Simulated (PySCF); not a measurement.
C2H6GeO2, SMILES C=C[O][GeH2][OH]. Atoms are numbered in the order given.

```xyz
11

C     -2.8526     0.5095    -1.0689
C     -1.7375    -0.0689    -0.6081
O     -0.8098     0.6015     0.1223
Ge     0.7578    -0.1547     0.5672
O      1.7624    -0.3279    -0.8827
H     -3.0568     1.5665    -0.8794
H     -3.5722    -0.0802    -1.6388
H     -1.5282    -1.1340    -0.8001
H      0.5237    -1.5921     1.0312
H      1.3348     0.8373     1.5774
H      1.9691     0.5215    -1.2959
```
Charge 0, spin multiplicity 1.

The structure is a stationary point at r2SCAN-D4/def2-SVP. The structure was generated by enumeration, and PubChem lists no compound with its InChIKey, so it may never have been made. One conformer was computed; it need not be the lowest.

These are ωB97X/def2-TZVP (PySCF) values and carry that method's errors.

ESP charges are fitted to the potential on shells at 1.4 to 2.0 van der Waals radii. Atomic charges (e):

| atom | IAO | meta-Löwdin | ESP fit | Mulliken |
|---|---|---|---|---|
| C1 | -0.39 | -0.34 | -0.65 | -0.36 |
| C2 | 0.08 | 0.11 | 0.11 | 0.09 |
| O3 | -0.58 | -0.56 | … | -0.38 |
| Ge4 | 1.10 | 1.00 | … | 0.47 |
| O5 | -0.77 | -0.74 | -0.67 | -0.56 |
| H6 | 0.15 | 0.12 | … | 0.13 |
| H7 | 0.15 | 0.12 | … | 0.13 |
| H8 | 0.12 | 0.09 | 0.13 | 0.11 |
| H9 | -0.11 | -0.08 | … | 0.02 |
| H10 | -0.11 | -0.08 | … | 0.02 |
| H11 | 0.36 | 0.34 | 0.43 | 0.33 |

Task: Complete the blanks. (Estimate from the structure and the level; the computed values follow.)

Result: 
- O3, ESP fit: -0.34
- Ge4, ESP fit: 0.62
- H6, ESP fit: 0.25
- H7, ESP fit: 0.22
- H9, ESP fit: -0.03
- H10, ESP fit: -0.06
